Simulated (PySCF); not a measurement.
Someone meant to run HF/6-31G*, IEF-PCM(water) run with PySCF on C$_{3}$H$_{5}$O (SMILES [CH2-]C(C)=O), charge -1, singlet, geometry from GFN2-xTB.

PySCF was given this input:
```python
from pyscf import gto, scf, solvent

mol = gto.M(
    atom='''
O    -0.676534    0.120809    1.218495
C    -0.061269    0.128940    0.108473
C     0.326122    1.211839   -0.611460
C     0.290182   -1.256711   -0.499632
H     0.903076   -1.822173    0.205539
H     0.125148    2.217325   -0.269084
H     0.850117    1.122950   -1.554894
H     0.830138   -1.163729   -1.442472
H    -0.626420   -1.825252   -0.671333
''',
    basis='6-31g*',
    charge=-1,
    spin=0,
    verbose=4,
)

mf = scf.RHF(mol)
mf = mf.PCM()
mf.with_solvent.method = 'IEFPCM-SMD'
mf.with_solvent.eps = 78.3553
mf.kernel()
```

Output, abridged:

```
[INPUT]  8 H      0.830138000000  -1.163729000000  -1.442472000000 AA    1.568733465594  -2.199129093214  -2.725877022354 Bohr   0.0
[INPUT]  9 H     -0.626420000000  -1.825252000000  -0.671333000000 AA   -1.183762238950  -3.449226388315  -1.268635508383 Bohr   0.0

nuclear repulsion = 112.003742661286
number of shells = 34
number of NR pGTOs = 128
number of NR cGTOs = 66
basis = 6-31g*
ecp = {}

******** <class 'pyscf.solvent._attach_solvent.PCMRHF'> ********
method = PCMRHF
initial guess = minao
damping factor = 0
level_shift factor = 0
DIIS = <class 'pyscf.scf.diis.CDIIS'>
diis_start_cycle = 1
diis_space = 8
diis_damp = 0
SCF conv_tol = 1e-09
SCF conv_tol_grad = None
SCF max_cycles = 50
direct_scf = True
direct_scf_tol = 1e-13
******** <class 'pyscf.solvent.pcm.PCM'> (In testing) ********

WARN: PCM is an experimental feature. It is still in testing.
Features and APIs may be changed in the future.

lebedev_order = 29 (302 grids per sphere)
eps = 78.3553
frozen = False
Set gradient conv threshold to 3.16228e-05
Initial guess from minao.
Traceback (most recent call last):
  File "input.py", line 25, in <module>
  File "<string>", line 2, in kernel
  File "site-packages/pyscf/scf/hf.py", line 2099, in scf
  File "site-packages/pyscf/scf/hf.py", line 132, in kernel
  File "site-packages/pyscf/solvent/_attach_solvent.py", line 88, in get_veff
  File "site-packages/pyscf/solvent/ddcosmo.py", line 764, in kernel
  File "site-packages/pyscf/solvent/pcm.py", line 470, in _get_vind
  File "site-packages/pyscf/solvent/pcm.py", line 445, in build
RuntimeError: Unknown implicit solvent model: IEFPCM-SMD
```

Q: Find the mistake and give the fix.

A: The model's name is misspelt. The program stops before any SCF cycle: `RuntimeError: Unknown implicit solvent model: IEFPCM-SMD`. Mend: 'IEF-PCM'.
```diff
 mf = mf.PCM()
-mf.with_solvent.method = 'IEFPCM-SMD'
+mf.with_solvent.method = 'IEF-PCM'
 mf.with_solvent.eps = 78.3553
```
The mended run converges to -191.43230 Eh.
